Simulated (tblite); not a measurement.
Compound: C3H8Se (charge +1 and doublet state).
Numbering: `[CH3:1][CH2:2][CH2:3][SeH+:4]` (hydrogens: H5, H6, H7 on C1; H8, H9 on C2; H10, H11 on C3; H12 on Se4)

Computed with GFN2-xTB (tblite), gas phase: L-BFGS steps from a force-field or distance-geometry start until the largest atomic force falls under 0.01 eV/Å.

Step 29: E = -358.7114 eV
```
atom  x, y, z in Å  |  force x, y, z in eV/Å
C1      1.2687    0.4930    0.2045    0.036   0.023   0.032
C2      0.3089   -0.3883   -0.5732    0.011  -0.002  -0.042
C3     -0.8963   -0.7430    0.2821   -0.004  -0.018  -0.013
Se4    -1.9192    0.8479    0.7879   -0.020  -0.034  -0.026
H5      1.7304   -0.0364    1.0353    0.001  -0.017   0.038
H6      2.0617    0.8657   -0.4376    0.013  -0.027  -0.003
H7      0.7115    1.3380    0.6357   -0.004   0.044  -0.024
H8     -0.0135    0.1108   -1.4879   -0.042   0.042  -0.043
H9      0.8256   -1.2994   -0.8827   -0.016  -0.053   0.056
H10    -0.6155   -1.2405    1.2135    0.046   0.021  -0.012
H11    -1.5842   -1.4021   -0.2593   -0.011   0.011  -0.009
H12    -1.8769    1.4537   -0.5443   -0.010   0.009   0.044
```

Step 30: E = -358.7123 eV
```
atom  x, y, z in Å  |  force x, y, z in eV/Å
C1      1.2686    0.4913    0.2038    0.066   0.062   0.046
C2      0.3098   -0.3871   -0.5751   -0.002  -0.038  -0.048
C3     -0.8924   -0.7426    0.2811   -0.069  -0.041   0.016
Se4    -1.9218    0.8446    0.7883   -0.014  -0.032  -0.018
H5      1.7215   -0.0367    1.0407    0.007  -0.008   0.019
H6      2.0661    0.8607   -0.4353    0.011  -0.041   0.011
H7      0.7108    1.3397    0.6268   -0.003   0.053  -0.010
H8     -0.0146    0.1133   -1.4878   -0.037   0.047  -0.061
H9      0.8245   -1.2989   -0.8854   -0.007  -0.053   0.046
H10    -0.6123   -1.2379    1.2145    0.054   0.023  -0.029
H11    -1.5816   -1.4037   -0.2575    0.004   0.018  -0.005
H12    -1.8775    1.4566   -0.5402   -0.009   0.011   0.033
```

Question: Estimate the geometry and energy of step 31. (The exact step hangs on the optimiser's Hessian estimate; all steps are aligned on step 30, rigid shifts and turns removed.)

Answer: E = -358.7134 eV, largest force 0.131 eV/Å
```
atom  x, y, z in Å  |  force x, y, z in eV/Å
C1      1.2694    0.4898    0.2034    0.067   0.082   0.043
C2      0.3112   -0.3858   -0.5781   -0.019  -0.060  -0.037
C3     -0.8885   -0.7421    0.2798   -0.116  -0.048   0.036
Se4    -1.9267    0.8390    0.7884   -0.011  -0.027   0.003
H5      1.7112   -0.0373    1.0478    0.010   0.011  -0.009
H6      2.0720    0.8539   -0.4328    0.015  -0.054   0.030
H7      0.7105    1.3429    0.6153    0.008   0.054   0.006
H8     -0.0159    0.1166   -1.4889   -0.018   0.035  -0.060
H9      0.8231   -1.2999   -0.8869   -0.001  -0.038   0.027
H10    -0.6078   -1.2340    1.2154    0.058   0.018  -0.046
H11    -1.5779   -1.4056   -0.2562    0.013   0.014  -0.003
H12    -1.8795    1.4619   -0.5333   -0.006   0.012   0.011
```

The energy changes by -0.0011 eV. The first-order estimate −F·Δx gives -0.0015 eV and the mean of the old and new forces, exact on a quadratic surface, -0.0011 eV. The step makes an angle of 73° with the force vector and moves no atom by more than 0.013 Å.

The cost below is that of the whole relaxation. Time: 0.3 s of wall time. Hardware: Arm Neoverse V1, one thread, no GPU, on a shared host.
